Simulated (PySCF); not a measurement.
## How methods differ on the ionisation energy of No⁵⁶⁺

No⁵⁶⁺ [Kr] 4d10 (1S) → No⁵⁷⁺ [Kr] 4d9 (2D), as a difference of total energies. All numbers are calculated (PySCF 2.14, scalar relativity by spin-free X2C-1e, in an even-tempered Gaussian basis (18 s from 8.3 bohr⁻², ratio 2.5; 14 p from 11 bohr⁻², ratio 2.5; 8 d from 11 bohr⁻², ratio 2.5; 4 f from 52 bohr⁻², ratio 2.7; 3 g from 78 bohr⁻², ratio 2.7)). Correlated levels: outer shells: [Ar] 3d10 frozen; virtual orbitals above 40 to 60 times the deepest correlated orbital energy dropped. The calculations carry no spin-orbit coupling.

```json
{"method": "UHF", "ionisation energy (eV)": "3666.0"}
{"method": "LDA", "ionisation energy (eV)": "3665.6"}
{"method": "PBE", "ionisation energy (eV)": "3665.6"}
{"method": "PBE0", "ionisation energy (eV)": "3666.3"}
{"method": "r2SCAN", "ionisation energy (eV)": "3667.1"}
{"method": "MP2 (outer shells)", "ionisation energy (eV)": "3666.5"}
{"method": "SCS-MP2 (outer shells)", "ionisation energy (eV)": "3666.4"}
```

A first-order spin-orbit estimate (lowest level to lowest level, LS coupling) adds -36.738 eV.

Breit and QED terms and the two-electron picture change are absent.

For comparison: 3627 ± 5 eV (theoretical estimate listed by NIST; NIST Atomic Spectra Database, ionization energies).
